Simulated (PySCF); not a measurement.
A mixed set of molecules.

All values: CAM-B3LYP/def2-SVPD (PySCF) at GFN2-xTB geometries, gas phase, one conformer each. Core orbitals are frozen in the response; Δα² is half the sum of the squared differences of the principal polarisabilities.

**Question.** Rank by HOMO–LUMO gap, lowest first.
A. `C[SiH2][Si@H](Cl)CCl`
B. `C#C[C@@H](C)C[SiH](F)F`
C. `O=C(OC)c1onc(n1)F`
D. `C(F)([C@H]1C=CC[SiH2]1)F`
E. `CCN(C)C#P`

**Answer.** E (7.27 eV), C (8.94 eV), A (9.76 eV), D (9.93 eV), B (10.35 eV).

**Question.** Rank by HOMO energy, highest first.
A. `CCN(C#P)C`
B. `C[SiH2][Si@H](Cl)CCl`
C. `FC(F)[C@H]1C=CC[SiH2]1`
D. `COC(=O)c1nc(F)no1`
E. `C#CCC(Cl)(Cl)Cl`

**Answer.** A (-6.91 eV), C (-8.89 eV), B (-9.35 eV), E (-9.68 eV), D (-10.47 eV).

**Question.** Rank by polarisability anisotropy Δα, lowest first.
A. `[CH3:1][CH2:2][N:3]([CH3:4])[C:5]#[P:6]` with C1–C2–N3–C4 161°
B. `C(C(Cl)(Cl)Cl)C#C`
C. `[CH3:1][O:2][C:3](=[O:4])[c:5]1[n:6][c:7]([F:8])[n:9][o:10]1` with C1–O2–C3–O4 0°, O2–C3–C5–N6 0°
D. `[F:1][CH:2]([F:3])[C@H:4]1[CH:5]=[CH:6][CH2:7][SiH2:8]1` with F1–C2–C4–C5 69°
E. `[CH:1]#[C:2][C@@H:3]([CH3:4])[CH2:5][SiH:6]([F:7])[F:8]` with C2–C3–C5–Si6 174°, C3–C5–Si6–F7 -44°

**Answer.** D (3.50 Å³), B (4.10 Å³), E (5.07 Å³), C (6.38 Å³), A (6.85 Å³).

All values together:

| SMILES | formula | μ (D) | HOMO (eV) | LUMO (eV) | α (Å³) | Δα (Å³) | electrons | α per electron (Å³) |
| --- | --- | --- | --- | --- | --- | --- | --- | --- |
| COC(=O)c1nc(F)no1 | C4H3FN2O3 | 3.36 | -10.47 | -1.53 | 10.35 | 6.38 | 74 | 0.140 |
| C#CCC(Cl)(Cl)Cl | C4H3Cl3 | 1.61 | -9.68 | 0.17 | 12.70 | 4.10 | 78 | 0.163 |
| FC(F)[C@H]1C=CC[SiH2]1 | C5H8F2Si | 2.93 | -8.89 | 1.04 | 12.16 | 3.50 | 70 | 0.174 |
| C[SiH2][Si@H](Cl)CCl | C2H8Cl2Si2 | 1.06 | -9.35 | 0.40 | 15.78 | 4.11 | 82 | 0.192 |
| C#C[C@@H](C)C[SiH](F)F | C5H8F2Si | 2.39 | -9.38 | 0.97 | 11.86 | 5.07 | 70 | 0.169 |
| CCN(C)C#P | C4H8NP | 3.26 | -6.91 | 0.36 | 12.60 | 6.85 | 54 | 0.233 |

Conformers: `[CH3:1][O:2][C:3](=[O:4])[c:5]1[n:6][c:7]([F:8])[n:9][o:10]1` with C1–O2–C3–O4 0°, O2–C3–C5–N6 0°; `[F:1][CH:2]([F:3])[C@H:4]1[CH:5]=[CH:6][CH2:7][SiH2:8]1` with F1–C2–C4–C5 69°; `[CH3:1][SiH2:2][Si@H:3]([Cl:4])[CH2:5][Cl:6]` with C1–Si2–Si3–Cl4 -60°, Si2–Si3–C5–Cl6 -58°; `[CH:1]#[C:2][C@@H:3]([CH3:4])[CH2:5][SiH:6]([F:7])[F:8]` with C2–C3–C5–Si6 174°, C3–C5–Si6–F7 -44°; `[CH3:1][CH2:2][N:3]([CH3:4])[C:5]#[P:6]` with C1–C2–N3–C4 161°.

**Question.** How closely does the mean polarisability follow the number of electrons in this set?

**Answer.** The correlation coefficient is 0.35; α per electron runs from 0.140 to 0.233 Å³.

Cost: 6 timed runs behind this (TDDFT CAM-B3LYP/def2-SVPD; inputs of 10 to 16 atoms) needed 25 s to 2 min of wall time each (median 70 s), on one thread of various Arm Neoverse processors (where recorded). Some hosts were shared, so the times are rough.
